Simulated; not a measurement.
Exchange energies: the exact (Fock) value of the Kohn-Sham orbitals and density-functional approximations, as 100 (|E| - |E exact|)/|E exact|, negative where the magnitude is too small. Species: Yb [Xe] 4f14 6s2; Fe3+ [Ar] 3d5; N [He] 2s2 2p3. All-electron calculation, non-relativistic Kohn-Sham, PBE, spin-polarised, spherical densities, point nucleus. Program: a radial shooting solver on a logarithmic mesh with Libxc functionals. Every spin shell is full or empty, so the densities are truly spherical. Functionals are evaluated on that one density, not self-consistently.

functional             Yb      Fe3+         N
exact (hartree)  -275.800  -53.6410  -6.57138
LDA                 -3.79     -6.53    -10.54
B88                 +0.35     +0.06     +0.03
revPBE              +0.02     -0.17     +0.22
RPBE                +0.06     -0.07     +0.47
PW91                +0.33     -0.02     -0.25
PW86                -0.05     +0.25     +0.81
OPTX                +2.00     +0.55     +0.07
AM05                -3.57     -5.85     -8.62
EV93                -0.19     +0.49     +3.22
APBE                +0.56     +0.51     +0.76
TPSS                -0.13     +0.08     +0.51
revTPSS             -0.65     -0.65     +0.10
r2SCAN              +0.05     +0.02     +0.04
MS2                 -0.40     -0.20     +0.50
Tao-Mo              -0.57     -0.44     +0.44

Run times: 3 timed runs behind this took 0.07 to 0.25 s of wall time each, on one thread (processor not recorded).
